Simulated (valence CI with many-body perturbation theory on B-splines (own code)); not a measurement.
Which ion has this spectrum?

A relativistic CI+MBPT calculation for an atom or ion with 51 electrons gives these levels (eV):

```tsv
J	Parity	E	g
5/2	odd	0.000	0.76
7/2	odd	20.830	0.97
5/2	odd	22.392	0.91
3/2	odd	23.347	0.84
1/2	odd	25.452	-0.06
15/2	odd	26.414	0.99
9/2	odd	27.234	1.00
11/2	odd	28.846	1.00
13/2	odd	29.563	0.99
7/2	odd	31.217	1.06
9/2	odd	34.139	1.07
5/2	odd	36.358	1.24
11/2	odd	37.687	1.10
3/2	odd	38.998	1.49
```

The energies are calculated, and their last digits are not significant.

Problem. Which is it?
A. Es48+
B. No51+
C. Md50+
D. Rf53+

Solution. B. No51+, ground level (4f5/2^5) J=5/2.

Run time: the run behind this took 5.3 min on one thread of Intel Xeon at 2.3 GHz. The host was shared, so the time is rough.
